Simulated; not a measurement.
Results of a calculation; reference values are marked as such.
Effect of the nuclear size on the actinium ion Ac+, [Rn] 7s2. Code: a radial shooting solver on a logarithmic mesh with Libxc functionals. Model: Dirac Kohn-Sham, BLYP, spin-unpolarised, spherical densities, finite nucleus; Fermi nuclear charge, rms radius 5.6697 fm. The rms radius is varied about that value; shifts are against it.

rms radius (fm),total energy shift (eV),density at nucleus (e/bohr^3),1s1/2 shift (meV),2s1/2 shift (meV),5p1/2 shift (meV),6s1/2 shift (meV),6p1/2 shift (meV),7s1/2 shift (meV),7p1/2 (empty) shift (meV)
4.7285,-82.1,5.332e+06,-32100,-5240,0.487,-12.8,1.76,-1.35,0.637
5.3919,-25.0,4.977e+06,-9760,-1590,0.144,-3.90,0.535,-0.412,0.194
5.6697,0,4.848e+06,0.000,0.000,0.000,0.000,0.000,0.000,0.000
5.9985,30.3,4.707e+06,11900,1930,-0.170,4.74,-0.649,0.500,-0.235
6.4691,75.2,4.523e+06,29400,4790,-0.414,11.7,-1.61,1.24,-0.582

Slopes of the eigenvalues against <r^2> in GHz/fm^2, as finite differences over the two radii next to the reference (eigenvalue slopes, not the field-shift constants of lines): 1s1/2 756000, 2s1/2 123000, 5p1/2 -11.0, 6s1/2 302, 6p1/2 -41.5, 7s1/2 31.9, 7p1/2 (empty) -15.0.

Time and hardware: 5 timed runs behind this needed 0.19 to 0.32 s of wall time each (median 0.28 s), on one thread (processor not recorded).
